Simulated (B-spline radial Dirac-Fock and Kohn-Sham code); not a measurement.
Dipole and non-dipole photoemission parameters of Ac 4s

System: the free actinium atom, [Rn] 6d1 7s2; threshold 1269.0 eV (tabulated edge). Model: Dirac-Hartree-Slater photoionisation with a Latter tail; cross sections with all multipoles, angular parameters from the dipole term and its interference with E2. Program: a radial finite-basis atomic code.

The run's input, task.json:

```json
{"items": [{
  "Z": 89,
  "q": 0,
  "cfg": [[1, 0, 2], [2, 0, 2], [2, 1, 6], [3, 0, 2], [3, 1, 6], [3, 2, 10], [4, 0, 2], [4, 1, 6], [4, 2, 10], [4, 3, 14], [5, 0, 2], [5, 1, 6], [5, 2, 10], [6, 0, 2], [6, 1, 6], [6, 2, 1], [7, 0, 2]],
  "A": 227,
  "rrms": 5.6697,
  "do": "xps",
  "hv": [59.0, 62.6, 67.6, 73.8, 79.6, 169.0, 200, 204.0, 300, 343.0, 600, 645.0, 713.0, 800, 985.0, 1240.0, 1253.6, 1640.0, 1840.0, 1890.0, 2780.0, 2984.4, 3570.0, 7010.0, 7850.0, 8480.0, 9251.7, 11700.0, 12000],
  "edges": {"K": 106755.0, "L1": 19840.0, "L2": 19083.0, "L3": 15871.0, "M1": 5002.0, "M2": 4656.0, "M3": 3909.0, "M4": 3370.0, "M5": 3219.0, "N1": 1269.0, "N2": 1080.0, "N3": 890.0, "N4": 675.0, "N5": 639.0, "N6": 319.0, "N7": 319.0, "O1": 272.0, "O2": 215.0, "O3": 167.0, "O4": 80.0, "O5": 80.0}
}]}
```

Launch: `python xray2_run.py task.json out`

For linearly polarised light dσ/dΩ = σ/(4π) [1 + β P₂(cos θ) + (δ + γ cos²θ) sin θ cos φ], with θ from the polarisation vector and φ the angle between the beam and the projection of the electron momentum on the plane normal to the polarisation.

```csv
hν (eV),σ (kb),β,γ
1640,24.6,1.621,0.924
1840,21.6,1.663,0.900
1890,20.9,1.672,0.893
2780,12.5,1.759,0.728
2984.4,11.3,1.771,0.687
3570,?,?,?
7010,2.85,1.852,0.089
7850,2.34,1.858,0.015
8480,2.04,1.862,-0.032
9251.7,1.74,1.867,-0.079
11700,1.13,1.876,-0.171
12000,1.07,1.876,-0.177
```

Problem. Give the values at 3570 eV.

Solution. σ = 8.70 kb, β = 1.795, γ = 0.575. For an s subshell δ is negligible.

Values without a named source are computed, but for edge energies of neutral atoms, which are taken from tables.
